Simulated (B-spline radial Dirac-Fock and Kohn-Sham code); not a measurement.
# Binding energies of No⁵⁴⁺

System: No⁵⁴⁺, [Kr] 4d10 4f2; nuclear rms radius 5.8989 fm (A = 259).

The computed values come from a radial finite-basis atomic code: Dirac-Fock ΔSCF + Breit + QED. Correlation and solid-state effects are left out. Energies are counted from the vacuum level.

All terms are in eV, carry their sign (relaxation lowers the binding energy) and add up to the binding energy; ⟨r⟩ is the mean radius of the orbital in the initial state.

| subshell | −ε (Koopmans) | relaxation | Gaunt | retardation | QED | binding energy | ⟨r⟩ (bohr) |
| --- | --- | --- | --- | --- | --- | --- | --- |
| K (1s) | 153126.5 | -82.63 | -769.58 | 75.16 | -372.21 | 151977.3 | 0.012 |
| L1 (2s) | 32195.9 | -36.81 | -101.57 | 8.45 | -66.18 | 31999.8 | 0.048 |
| L2 (2p1/2) | 31232.0 | -43.40 | -168.11 | 14.57 | -9.05 | 31026.0 | 0.038 |
| L3 (2p3/2) | 24739.0 | -35.05 | -100.74 | 25.37 | -9.49 | 24619.1 | 0.050 |
| M1 (3s) | 10448.1 | -12.10 | -22.58 | 2.03 | -15.70 | 10399.8 | 0.124 |
| M2 (3p1/2) | 10010.5 | -13.57 | -35.91 | 2.51 | -2.67 | 9960.9 | 0.116 |
| M3 (3p3/2) | 8436.6 | -10.56 | -21.47 | 5.56 | -2.79 | 8407.3 | 0.136 |
| M4 (3d3/2) | 7773.7 | -13.40 | -16.01 | 1.55 | 0.91 | 7746.8 | 0.117 |
| M5 (3d5/2) | 7477.6 | -12.38 | -11.63 | 1.71 | 0.22 | 7455.5 | 0.122 |
| N1 (4s) | 4570.7 | -2.26 | -7.16 | 0.75 | -4.89 | 4557.2 | 0.257 |
| N2 (4p1/2) | 4366.8 | -2.47 | -10.99 | 0.85 | -0.80 | 4353.4 | 0.253 |
| N3 (4p3/2) | 3870.5 | -1.83 | -6.47 | 1.82 | -0.89 | 3863.1 | 0.284 |
| N4 (4d3/2) | 3555.9 | -2.13 | -4.64 | 0.56 | 0.25 | 3549.9 | 0.272 |
| N5 (4d5/2) | 3463.1 | -1.89 | -3.34 | 0.63 | 0.04 | 3458.5 | 0.281 |
| N6,7 (4f) | 3096.1 | -2.39 | -1.09 | 0.22 | 0.23 | 3093.0 | 0.257 |

For the deepest level, K (1s), the Breit terms make up -0.457 % of the binding energy, QED -0.245 % and orbital relaxation -0.054 %.

Spin-orbit splittings: 2p 6406.9 eV, 3p 1553.5 eV, 3d 291.3 eV, 4p 490.3 eV, 4d 91.42 eV.

Going to the tabulated ground configuration of the next ion removes an electron from N6,7 (4f), computed at 3093.0 eV. NIST lists 3050 ± 150 eV as the ionisation energy of this species (theoretical), -43.04 eV from the computed value, within the stated uncertainty.
